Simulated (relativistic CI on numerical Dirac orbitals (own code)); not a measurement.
Hs⁶⁺ (6d2) in a crystal field

Calculated by Dirac-Coulomb-Breit CI, KLI orbitals optimised for each configuration, model QED, valence Slater integrals scaled by 0.9, one configuration in a parametric crystal field (own radial code). With so little scaling, terms lie 10 to 35 % too far apart, which can change the order of excited levels.

Field parameters in Wybourne normalisation: D3d B²₀ = −7Dσ, B⁴₀ = −14Dq − 21Dτ, B⁴₃ = −14√(10/7) Dq. The field is a parameter set, without covalency.

S and J are read from ⟨S²⟩ = S(S + 1) and ⟨J²⟩ = J(J + 1) of each level; they are not fictitious spins.

D3d, 10Dq = 29550, Dσ = -1200, Dτ = -320 cm⁻¹, the lowest 16 levels:

```
E (cm⁻¹)  Degeneracy  Irrep     S     J
     0.0           2      E  0.93  2.32
     125           1     A1  0.90  2.39
    2219           2      E  0.86  2.37
   15228           1     A1  0.82  2.67
   15512           2      E  0.98  3.10
   17921           1     A2  0.99  3.17
   20560           2      E  0.48  3.26
   24355           1     A1  0.54  3.19
   25368           2      E  0.39  2.95
   35987           1     A2  1.00  3.00
   38348           2      E  0.90  2.80
   39013           1     A1  0.88  2.54
   39514           1     A2  0.93  3.17
   39767           1     A1  0.85  3.11
   40912           2      E  0.89  3.40
   43204           2      E  0.94  3.27
```

D3d, 10Dq = 29550, Dσ = 1200, Dτ = -320 cm⁻¹, the lowest 16 levels:

| E (cm⁻¹) | Degeneracy | Irrep | S | J |
| --- | --- | --- | --- | --- |
| 0.0 | 2 | E | 0.92 | 2.30 |
| 602 | 1 | A1 | 0.90 | 2.35 |
| 1443 | 2 | E | 0.88 | 2.37 |
| 14418 | 1 | A1 | 0.84 | 2.71 |
| 14876 | 1 | A2 | 0.99 | 3.04 |
| 15901 | 2 | E | 0.99 | 3.17 |
| 21546 | 1 | A1 | 0.43 | 3.32 |
| 22044 | 2 | E | 0.49 | 3.23 |
| 24053 | 2 | E | 0.37 | 2.92 |
| 36121 | 1 | A2 | 1.00 | 3.00 |
| 38541 | 1 | A1 | 0.84 | 3.16 |
| 38551 | 2 | E | 0.89 | 2.70 |
| 38809 | 1 | A1 | 0.90 | 2.82 |
| 39968 | 2 | E | 0.92 | 3.23 |
| 41349 | 1 | A2 | 0.94 | 3.16 |
| 42485 | 2 | E | 0.90 | 3.46 |

D3d, 10Dq = 29550, Dσ = 980, Dτ = -320 cm⁻¹, the lowest 10 levels:

| E (cm⁻¹) | Degeneracy | Irrep | S | J |
| --- | --- | --- | --- | --- |
| 0.0 | 2 | E | 0.92 | 2.31 |
| 687 | 1 | A1 | 0.90 | 2.35 |
| 1483 | 2 | E | 0.88 | 2.37 |
| 14408 | 1 | A1 | 0.84 | 2.69 |
| 15145 | 1 | A2 | 0.99 | 3.05 |
| 15863 | 2 | E | 0.99 | 3.17 |
| 21790 | 1 | A1 | 0.44 | 3.31 |
| 22026 | 2 | E | 0.49 | 3.23 |
| 24026 | 2 | E | 0.35 | 2.92 |
| 36101 | 1 | A2 | 1.00 | 3.00 |

D3d, 10Dq = 29550, Dσ = 760, Dτ = -320 cm⁻¹, the lowest 16 levels:

| E (cm⁻¹) | Degeneracy | Irrep | S | J |
| --- | --- | --- | --- | --- |
| 0.0 | 2 | E | 0.92 | 2.31 |
| 745 | 1 | A1 | 0.90 | 2.36 |
| 1528 | 2 | E | 0.88 | 2.37 |
| 14413 | 1 | A1 | 0.83 | 2.68 |
| 15415 | 1 | A2 | 0.99 | 3.07 |
| 15823 | 2 | E | 0.99 | 3.17 |
| 21971 | 2 | E | 0.50 | 3.23 |
| 22040 | 1 | A1 | 0.44 | 3.30 |
| 24044 | 2 | E | 0.34 | 2.93 |
| 36081 | 1 | A2 | 1.00 | 3.00 |
| 38604 | 1 | A1 | 0.83 | 3.14 |
| 38749 | 2 | E | 0.89 | 2.72 |
| 38912 | 1 | A1 | 0.90 | 2.80 |
| 40470 | 2 | E | 0.93 | 3.24 |
| 40913 | 1 | A2 | 0.94 | 3.16 |
| 42259 | 2 | E | 0.92 | 3.45 |

D3d, 10Dq = 29550, Dσ = 550, Dτ = -320 cm⁻¹, the lowest 16 levels:

| E (cm⁻¹) | Degeneracy | Irrep | S | J |
| --- | --- | --- | --- | --- |
| 0.0 | 2 | E | 0.92 | 2.31 |
| 774 | 1 | A1 | 0.90 | 2.37 |
| 1576 | 2 | E | 0.88 | 2.37 |
| 14433 | 1 | A1 | 0.83 | 2.67 |
| 15675 | 1 | A2 | 0.99 | 3.08 |
| 15783 | 2 | E | 0.99 | 3.16 |
| 21886 | 2 | E | 0.50 | 3.23 |
| 22283 | 1 | A1 | 0.45 | 3.29 |
| 24099 | 2 | E | 0.34 | 2.93 |
| 36063 | 1 | A2 | 1.00 | 3.00 |
| 38642 | 1 | A1 | 0.84 | 3.11 |
| 38809 | 2 | E | 0.89 | 2.74 |
| 38966 | 1 | A1 | 0.90 | 2.80 |
| 40695 | 2 | E | 0.93 | 3.24 |
| 40720 | 1 | A2 | 0.94 | 3.16 |
| 42165 | 2 | E | 0.93 | 3.45 |

The free-ion ground term has S = 1. Every field shown keeps that spin.

Levels of this model without a field, named by their leading LS term: 3F_2 0, 3P_0 16588, 3F_3 18292, 3P_2 27031, 3F_4 28013, 3P_1 29567, 1G_4 44941, 3P_2 49290 cm⁻¹.
